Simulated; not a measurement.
`CCCCOC` + `COB(N)O` → `COB(N)OC` + `CCCCO`  (substitution at a C–O bond)

Gas-phase electronic energies from the program, PBE0-D4/def2-TZVP geometries. CCSD(T)/CBS is the MP2 limit (def2-TZVPP, def2-QZVPP) plus CCSD(T) − MP2 in def2-TZVPP, frozen cores. DFT in def2-TZVPP. One conformer a species, not always the lowest.

| level | ΔE (kJ/mol) |
| --- | --- |
| r2SCAN-D4 | 19.1 |
| LC-ωPBE | 17.9 |

What does CCSD(T)/CBS give? (Estimate.)

The calculation gave: +17.8 kJ/mol. The listed levels differ from it by 1.3, 0.1 kJ/mol.

Largest T1 diagnostic among the species: 0.011.

Leaving LDA and LC-ωPBE aside and taking each functional with its dispersion term where it has one, the values, not all of them listed here, spread over 3.1 kJ/mol, from BLYP-D4 to B97M-V.

CCSD(T)/CBS has its own doubt, a few kJ/mol and more with outer-core shells, so smaller differences from it don't rank the levels.

Wall times of runs on species here: CCSD(T)/def2-TZVPP single point (4 runs), 8.5 s to 16 min each. They ran on 2 to 8 threads of AMD EPYC 7R13 or Arm Neoverse V1 (where recorded), plus one NVIDIA H100 GPU for one of the runs. Some shared hosts and GPUs; development build.
